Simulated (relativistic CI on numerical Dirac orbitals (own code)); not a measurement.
## Energy levels of Fm³⁸⁺

These numbers are calculated, not measured: Dirac-Coulomb-Breit CI, separate exchange-only KLI orbitals for each configuration, model QED, unscaled Slater integrals (own radial code, finite nucleus).

CI space (outside the closed core [Kr]): 4d10 4f14 5s2, 4d10 4f14 5s 5p, 4d10 4f14 5s 5d, 4d10 4f14 5s 5f, 4d10 4f14 5p 5d, 4d10 4f13 5s2 5p, 4d10 4f14 5s 5g, 4d10 4f13 5s2 5d, 4d10 4f14 5s 6s, 4d10 4f14 5p 5g, 4d10 4f14 5d 5f, 4d10 4f14 5s 6p, 4d10 4f13 5s2 5f, 4d10 4f14 5s 6d, 4d9 4f14 5s2 5p, 4d10 4f13 5s2 6s, 4d10 4f14 5s 6f, 4d10 4f14 5p2, 4d10 4f13 5p3, 4d10 4f13 5p2 5d, 4d10 4f14 5d2, 4d10 4f13 5p 5d2, 4d10 4f13 5d3, 4d10 4f14 5f2, 4d10 4f13 5p 5f2, 4d10 4f13 5d 5f2, 4d10 4f14 5p 5f, 4d10 4f13 5p2 5f, 4d10 4f13 5p 5d 5f, 4d10 4f14 5g2, 4d10 4f13 5p 5g2, 4d10 4f13 5d 5g2, 4d10 4f14 5d 5g, 4d10 4f13 5p 5d 5g, 4d10 4f13 5d2 5g. Double excitations out of closed p, d and f shells are left out; levels of such configurations are missing from the list, as are those of other unlisted configurations, and high levels can miss mixing partners. These lack a partner that the ground configuration has and come out too high: 4d9 4f14 5s2 5p, 4d10 4f13 5s2 6s, 4d10 4f13 5s2 5f.

```csv
No.,Configuration,Term,J,E (Ry),%,Next component (%),Lifetime (s)
1,4d10 4f14 5s2,1S,0,0.0000,100,,
2,4d10 4f14 5s 5p,3P°,0,5.5912,100,,
3,4d10 4f14 5s 5p,3P°,1,6.0407,73,27 1P°,3.85e-11
4,4d10 4f14 5p2,3P,0,12.6243,69,31 1S,6.93e-12
5,4d10 4f14 5s 5p,3P°,2,15.0399,100,,8.64e-08
6,4d10 4f14 5s 5p,1P°,1,15.9350,72,27 3P°,7.12e-13
7,4d10 4f14 5p2,3P,1,21.6417,100,,9.30e-13
8,4d10 4f14 5p2,1D,2,21.7396,64,33 3P,1.46e-12
9,4d10 4f13 5s2 5p,3D,3,23.6897,57,28 3F,1.08e-08
10,4d10 4f13 5s2 5p,3G,4,23.7319,43,33 1G,7.72e-03
11,4d10 4f14 5s 5d,3D,1,25.0141,100,,5.20e-13
12,4d10 4f13 5s2 5p,3G,3,25.0918,75,18 1F,1.04e-07
13,4d10 4f14 5s 5d,3D,2,25.1353,32,23 4d10 4f13 5s2 5p 3F,1.05e-12
14,4d10 4f14 5s 5d,3D,2,25.2941,43,19 4d10 4f13 5s2 5p 3F,8.61e-13
15,4d10 4f14 5s 5d,3D,3,26.7256,100,,1.74e-12
16,4d10 4f14 5s 5d,1D,2,27.1240,72,25 3D,1.56e-12
17,4d10 4f14 5p 5d,3F°,2,30.9806,76,19 1D°,1.03e-11
18,4d10 4f14 5p2,3P,2,31.2116,63,35 1D,4.78e-13
19,4d10 4f14 5p2,1S,0,31.6497,68,31 3P,5.37e-13
20,4d10 4f14 5p 5d,3D°,1,31.8608,52,30 1P°,4.01e-13
21,4d10 4f13 5s2 5p,3G,5,33.1224,100,,8.33e-08
22,4d10 4f14 5p 5d,3P°,2,33.1698,48,34 3D°,1.63e-12
23,4d10 4f13 5s2 5p,1D,2,33.1721,53,44 3D,2.11e-09
24,4d10 4f14 5p 5d,3F°,3,33.1906,51,27 1F°,2.18e-12
25,4d10 4f13 5s2 5p,1F,3,33.2762,43,39 3D,9.68e-09
26,4d10 4f13 5s2 5p,3F,4,33.3914,72,24 1G,7.93e-08
27,4d10 4f13 5s2 5p,3D,1,34.4224,100,,3.14e-09
28,4d10 4f13 5s2 5p,3G,4,34.5866,53,42 1G,8.19e-08
29,4d10 4f13 5s2 5p,3F,2,34.6848,55,32 3D,5.57e-09
30,4d10 4f13 5s2 5p,3F,3,34.7760,49,25 1F,5.81e-08
```

Energies count from the lowest computed level; ° marks odd parity; lifetimes are radiative, by E1, M1, E2, M2, E3 decay to levels of this space only; some are left blank where a channel outside the calculation adds to the decay or the decay crosses a small, uncertain gap.

The mean weight of the leading LS term, summed over parents, in these 30 levels is 69 %, and that of the leading jj configuration (from the same eigenvectors) 96 %, so jj coupling describes them better and the LS labels are nominal.

At this charge energies of transitions that change n are usually good to better than 1 %, and those within a shell (Δn = 0) to a few per cent.

LS names give the leading component of a level, which can be under half, so a name can repeat, a term be missing and a line seem to break the LS rules.

Cost: the run behind this took 18 s of wall time on one thread of Arm Neoverse V2. The host was shared with other jobs.
